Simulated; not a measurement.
Reactions of CH8B2Si, SMILES `BB[SiH2]C`.

Calculated with an electronic-structure code (gas phase, PBE0-D4/def2-TZVP geometries, no zero-point term in ΔE). CCSD(T)/CBS adds triple-zeta CCSD(T) − MP2 to the extrapolated MP2 energy (def2 sets, frozen cores). This one scheme is used for every species, atoms too. Open shells (•) are unrestricted, without spin–orbit coupling. Spin–orbit coupling would lower the free atoms: a little for B, C, Si. Each species was taken in one conformer, which may not be the lowest.

**Question.** Order these by ΔE at CCSD(T)/CBS, lowest first. (An estimate is asked.)
A. `BB[SiH2]C` + H₂ → `B[SiH2]C` + BH₃
B. `BB[SiH2]C` → `BB` + `C[SiH]`
C. `BB[SiH2]C` + `CC(=N)N` → `CNC(C)=N` + `BB[SiH3]`
D. `BB[SiH2]C` + `C[SiH](O)F` → `BBO[SiH](C)F` + `C[SiH3]`
E. `BB[SiH2]C` + `CN[SiH2][SiH3]` → `BN(C)[SiH2][SiH3]` + `B[SiH2]C`
F. `BB[SiH2]C` → 2 B• + C• + 8 H• + Si•
G. `BB[SiH2]C` + `Cl[SiH]1N[SiH2]1` → `BN1[SiH2][SiH]1Cl` + `B[SiH2]C`
H. `BB[SiH2]C` + `N[SiH2]F` → `C[SiH2]N[SiH2]F` + `BB`

**Answer.** E (-139.4 kJ/mol), D (-124.8 kJ/mol), G (-101.3 kJ/mol), H (-64.9 kJ/mol), A (+1.1 kJ/mol), C (+57.1 kJ/mol), B (+228.7 kJ/mol), F (+4025.0 kJ/mol).

Largest T1 diagnostic: 0.015, for `BB[SiH3]`.

Wall-clock times of runs on species here (2 to 15 atoms): PBE0-D4/def2-TZVP relaxation (18 runs), 0.15 s to 1.8 min each; PBE0-D4/def2-TZVP vibrational analysis (16 runs), 0.15 s to 4.5 min each. They ran on 2 to 4 threads of various Arm Neoverse and Intel Xeon processors (where recorded). Some hosts were shared, and the program was a development build.
